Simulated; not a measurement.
Consider the hydrogenolysis of the Si–N bond: `N[Si]1(Cl)CN1` + H₂ → `Cl[SiH]1CN1` + NH₃.

Isolated molecules relaxed with PBE0-D4/def2-TZVP; ΔE leaves out vibrations. CCSD(T)/CBS is the MP2 limit (def2-TZVPP, def2-QZVPP) plus CCSD(T) − MP2 in def2-TZVPP, frozen cores. This one scheme is used for every species. DFT in def2-TZVPP. B3LYP here is the variant with VWN-RPA as its local correlation; programs differ in this. One conformer a species, not always the lowest.

| level | ΔE (kJ/mol) | difference from CCSD(T)/CBS |
| --- | --- | --- |
| LDA (SPW92) | 48.2 | -0.1 |
| BLYP-D4 | 48.0 | -0.3 |
| B3LYP-D4 | 48.5 | 0.2 |
| revPBE | 31.8 | -16.5 |
| HF/def2-SVP | 28.9 | -19.4 |
| CCSD/def2-SVP | 30.2 | -18.1 |
| HF/def2-QZVPP | 38.8 | -9.5 |
| MP2/def2-QZVPP | 54.9 | 6.6 |
| SCS-MP2/def2-QZVPP | 50.2 | 1.9 |
| HF/CBS(def2) | 38.9 | -9.4 |
| CCSD(T)/CBS | 48.3 | 0 |

Largest T1 diagnostic among the species: 0.011.

From BLYP to BHLYP (50 % exact exchange), in def2-TZVPP and without D4, ΔE moves by +7.1 kJ/mol. Leaving LDA and LC-ωPBE aside and taking each functional with its dispersion term where it has one, the values, not all of them listed here, spread over 8.0 kJ/mol, from PBE-D4 to r2SCAN-D4. LDA lies +11.5 kJ/mol from PBE without D4. In def2-TZVPP, CCSD(T) changes the Hartree–Fock value by +7.5 kJ/mol (the triples alone add +2.1 kJ/mol) and MP2 changes it by +15.0 kJ/mol.

CCSD(T)/CBS has its own doubt, a few kJ/mol and more with outer-core shells, so smaller differences from it don't rank the levels.

Wall-clock times of runs on species here (2 to 10 atoms): BLYP-D4/def2-TZVPP single point (4 runs), 0.1 to 3 s each on 2 to 4 threads; LC-wPBE/def2-TZVPP single point (3 runs), 0.75 to 3.4 s each on 2 to 4 threads; CCSD(T)/def2-QZVPP single point (2 runs), 0.15 to 10 s each on 2 threads; PBE0-D4/def2-TZVP vibrational analysis (4 runs), 0.15 s to 2.9 min each on 2 to 4 threads. They ran on AMD EPYC 7R13 or Intel Xeon Platinum 8259CL (where recorded). Some hosts were shared, and the program was a development build.
